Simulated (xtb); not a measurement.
H11Si5, charge +1, singlet, at a GFN2-xTB geometry (a state made from the parent by changing its charge). Base run: GFN2-xTB run with xtb.

Here is a job for xtb.
```
$ xtb mol.xyz --gfn 2 --chrg 1 --json

# file mol.xyz
16

Si    -1.16448978    -0.13359737     1.90481182
Si     0.04780981     0.02046021    -0.08473223
Si    -0.01304980     2.34876037    -0.68009376
Si    -1.12709623    -1.42875830    -1.59944141
Si     2.22380649    -0.80742546     0.51158211
H     -1.78466999     0.91558987     2.72648815
H     -1.52644069    -1.30815609     2.71237428
H      0.57734654     3.13673348     0.39939263
H      0.75016653     2.51647866    -1.91175809
H     -1.40372408     2.74963630    -0.88134664
H     -0.55422175    -1.25083498    -2.92795835
H     -0.98770975    -2.81265771    -1.15596034
H     -2.53899570    -1.04960998    -1.58943093
H      2.66879956    -0.09915926     1.71044416
H      2.13551211    -2.23725306     0.79221083
H      3.12621007    -0.55291943    -0.60422692
```

Variants of this job, named by their change:

| change | ΔE vs base (mEh) | HOMO-LUMO gap (eV) | G_solv (kcal/mol) | SCF cycles |
|---|---|---|---|---|
| base | 0.000 | 1.52 | - | 16 |
| alpb = methanol | -62.824 | 1.65 | -40.62 | 17 |
| acc = 1000 | 0.003 | 1.52 | - | 9 |
| file = coord | 0.000 | 1.52 | - | 16 |
| gbsa = acetonitrile | -56.218 | 1.68 | -36.78 | 17 |

ALPB and GBSA are two models with their own fitted parameters for each solvent, which aren't always the measured dielectric constant.
